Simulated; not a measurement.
`C=CC(=C)[SiH3]` + NH₃ → `C=CC(=C)N` + SiH₄  (substitution at a C–Si bond)

Calculated with an electronic-structure code (gas phase, PBE0-D4/def2-TZVP geometries, no zero-point term in ΔE). CCSD(T)/CBS adds triple-zeta CCSD(T) − MP2 to the extrapolated MP2 energy (def2 sets, frozen cores). This one scheme is used for every species. Functionals use def2-TZVPP. HSE06 is defined as in plane-wave codes. One conformer a species, not always the lowest.

Q: Is it downhill or uphill in electronic energy at CCSD(T)/CBS, and by how much? (Estimate.)

A: the program gave: Uphill: ΔE = +41.0 kJ/mol.

Q: What do these levels give: BLYP-D4, HSE06-D4, ωB97M-V, revPBE, BLYP, HSE06? (An estimate is asked.)

A: the program gave: BLYP-D4 29.8, HSE06-D4 29.8, ωB97M-V 33.6, revPBE 26.3, BLYP 23.4, HSE06 26.5 kJ/mol.

Largest T1 diagnostic among the species: 0.012.

Leaving LDA and LC-ωPBE aside and taking each functional with its dispersion term where it has one, the values, not all of them listed here, spread over 6.5 kJ/mol, from CAM-B3LYP-D4 to ωB97M-V. LDA lies −10.1 kJ/mol from PBE without D4. The D4 term adds +5.8 kJ/mol with B3LYP and +3.3 kJ/mol with PBE0; it sums over pairs of atoms, weighted by their polarisabilities, and B3LYP, whose exchange is more repulsive, gets the larger term.

B3LYP here is the variant with VWN-RPA as its local correlation; programs differ in this.

Wall times of runs on species here (4 to 13 atoms): BLYP-D4/def2-TZVPP single point (4 runs), 0.46 to 2.1 s each; PBE0-D4/def2-TZVP vibrational analysis (4 runs), 7.5 s to 2.7 min each. They ran on 2 to 4 threads of AMD EPYC 7R13 or Arm Neoverse V2 (where recorded). Some hosts were shared with other jobs. The program was a development build.
